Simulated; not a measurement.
Species: the protactinium ion Pa+. Configuration: [Rn] 7s2 7p2 (not the ground configuration). All-electron calculation, non-relativistic Kohn-Sham, PBE, spin-unpolarised, spherical densities, point nucleus; relativity is left out, which matters for an element this heavy. Program: a radial shooting solver on a logarithmic mesh with Libxc functionals.

Normalised radial functions P(r) = r R(r), r in bohr:

r              5s
0.001981   0.1184
0.002728   0.1516
0.003756   0.1883
0.005173   0.2237
0.007124   0.2478
0.009811   0.2444
0.01351    0.1912
0.01861    0.0680
0.02562   -0.1230
0.03529   -0.3244
0.04859   -0.4025
0.06692   -0.2043
0.0929     0.2620
0.1279     0.5734
0.1762     0.2297
0.2426    -0.5727
0.3341    -0.7406
0.4601     0.2450
0.6336     1.2806
0.8726     1.2350
1.202      0.5521
1.655      0.1184
2.279      0.0107
3.138      0.0003
4.322      0.0000
5.952      0.0000
8.197      0.0000
11.29      0.0000

5s: eigenvalue -256.63 eV, 4 radial nodes at r = 0.0211, 0.0782, 0.194, 0.433 bohr, <r> = 0.768 bohr, 90 % of the charge inside 1.08 bohr.

The calculation behind this took 0.11 s on one thread (processor not recorded).
